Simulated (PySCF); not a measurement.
Isomers of C7H11NSi2, mass 165.043 u with the commonest isotopes. Method: PBE0/pcSseg-1 in PySCF (dipole) on a GFN2-xTB geometry, gas phase. One conformer each, none proved a minimum here; rigid rotors.

Task: Order these by out-of-plane moment Σ m c² = (Ia + Ib − Ic)/2, smallest first.
A. `[N:1]#[C:2][C@@H:3]1[CH2:4][CH2:5][C@@H:6]1[SiH2:7][C:8]#[C:9][SiH3:10]` with C5–C6–Si7–C8 66°, C2–C3–C4–C5 -134°, C3–C4–C5–C6 14°, C4–C5–C6–Si7 104°, C2–C3–C6–C5 133°
B. `[CH:1]#[C:2][SiH2:3][C:4]#[C:5][SiH2:6][C@@H:7]1[CH2:8][C@@H:9]1[NH2:10]` with C5–Si6–C7–C8 117°, C8–C9–N10–H -31° and -150°
C. `[CH2:1]=[CH:2][CH2:3][CH2:4][C:5]#[C:6][SiH2:7][SiH2:8][C:9]#[N:10]` with C1–C2–C3–C4 113°, C2–C3–C4–C5 -61°, C6–Si7–Si8–C9 -59°
D. `[SiH3:1][C@@:2]1([c:3]2[cH:4][cH:5][cH:6][cH:7][n:8]2)[CH2:9][SiH2:10]1` with Si1–C2–C3–C4 168°

Result: A (29.10 u·Å²), D (48.80 u·Å²), B (55.55 u·Å²), C (84.36 u·Å²).

Task: Order these by rotational constant B, smallest first.
A. `[SiH3:1][C@@:2]1([c:3]2[cH:4][cH:5][cH:6][cH:7][n:8]2)[CH2:9][SiH2:10]1` with Si1–C2–C3–C4 168°
B. `[CH2:1]=[CH:2][CH2:3][CH2:4][C:5]#[C:6][SiH2:7][SiH2:8][C:9]#[N:10]` with C1–C2–C3–C4 113°, C2–C3–C4–C5 -61°, C6–Si7–Si8–C9 -59°
C. `[CH:1]#[C:2][SiH2:3][C:4]#[C:5][SiH2:6][C@@H:7]1[CH2:8][C@@H:9]1[NH2:10]` with C5–Si6–C7–C8 117°, C8–C9–N10–H -31° and -150°

Result: C (369.1 MHz), B (622.4 MHz), A (795.7 MHz).

Task: Order these by rotational constant C, largest first.
A. `[CH:1]#[C:2][SiH2:3][C:4]#[C:5][SiH2:6][C@@H:7]1[CH2:8][C@@H:9]1[NH2:10]` with C5–Si6–C7–C8 117°, C8–C9–N10–H -31° and -150°
B. `[CH2:1]=[CH:2][CH2:3][CH2:4][C:5]#[C:6][SiH2:7][SiH2:8][C:9]#[N:10]` with C1–C2–C3–C4 113°, C2–C3–C4–C5 -61°, C6–Si7–Si8–C9 -59°
C. `[SiH3:1][C@@:2]1([c:3]2[cH:4][cH:5][cH:6][cH:7][n:8]2)[CH2:9][SiH2:10]1` with Si1–C2–C3–C4 168°

Result: C (597.7 MHz), B (467.6 MHz), A (336.9 MHz).

| SMILES | point group | Ia (u·Å²) | Ib (u·Å²) | Ic (u·Å²) | κ | μa (D) | μb (D) | μc (D) |
| --- | --- | --- | --- | --- | --- | --- | --- | --- |
| [SiH3][C@@]1(c2ccccn2)C[SiH2]1 | C1 | 308.03 | 635.16 | 845.58 | -0.62 | 1.40 | 2.57 | 0.13 |
| C#C[SiH2]C#C[SiH2][C@@H]1C[C@@H]1N | C1 | 241.89 | 1369.09 | 1499.88 | -0.96 | 0.24 | 0.80 | 0.52 |
| C=CCCC#C[SiH2][SiH2]C#N | C1 | 437.57 | 812.04 | 1080.90 | -0.55 | 0.86 | 2.57 | 2.12 |
| N#C[C@@H]1CC[C@@H]1[SiH2]C#C[SiH3] | C1 | 210.21 | 1342.65 | 1494.67 | -0.96 | 2.08 | 3.58 | 1.01 |

Cost: 4 timed runs behind this (PBE0/pcSseg-1 NMR shielding; inputs of 21 atoms) needed 63 s to 2.8 min of wall time each, on one thread of various AMD EPYC and Arm Neoverse processors. The hosts were shared with other jobs, which can slow a run.
